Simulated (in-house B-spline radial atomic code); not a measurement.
What moves the levels of Rn⁺ ([Xe] 4f14 5d10 6s2 6p5)? Level of theory: Dirac-Hartree-Fock, average of configuration, Fermi nucleus of rms radius 5.6915 fm; calculated with a radial B-spline atomic code at the basis-set limit.

Baseline run (computed): total energy -23601.4637 hartree, 1s1/2 at -3641.458 hartree, 6p3/2 at -18.872 eV with <r> = 2.435 bohr.

Scaling the speed of light c (a factor of 100 is close to the non-relativistic limit):

| c/c0 | ΔE (hartree) | 6p3/2 level (eV) | 6p3/2 <r> (bohr) |
| --- | --- | --- | --- |
| 0.95 | -242.63 | -18.7225 | 2.438 |
| 0.98 | -90.876 | -18.8164 | 2.436 |
| 1.02 | 83.732 | -18.924 | 2.434 |
| 1.5 | 1056.6 | -19.5122 | 2.425 |
| 100 | 1735.9 | -19.9036 | 2.424 |

Changing the nucleus:

```tsv
nucleus	ΔE (eV)
Gaussian nucleus of rms radius 5.6915 fm	-2.25
uniform spherical nucleus of rms radius 5.6915 fm	0.481
Gaussian nucleus of rms radius 0.01 fm	-254
Fermi nucleus of rms radius 5.5777 fm	-7.77
Fermi nucleus of rms radius 5.8053 fm	7.85
```

A larger nucleus binds the electrons less, roughly as the density at the nucleus times the change of the nuclear <r²>. At equal rms radius the shape enters only through higher moments. A radius of 0.01 fm is nearly a point.

Problem. The nuclear charge is raised by 0.1. What does the Hellmann-Feynman theorem predict for the energy, and what is found?

Solution. dE/dZ ≈ -Σ<1/r>, which is -698.885 at the start and -700.236 at the end; their mean times 0.1 is -69.956 hartree, and the two runs differ by -69.947 hartree.

Run times: 12 timed runs behind this took 1.1 to 3 s of wall time each (median 1.5 s), on one thread (processor not recorded).
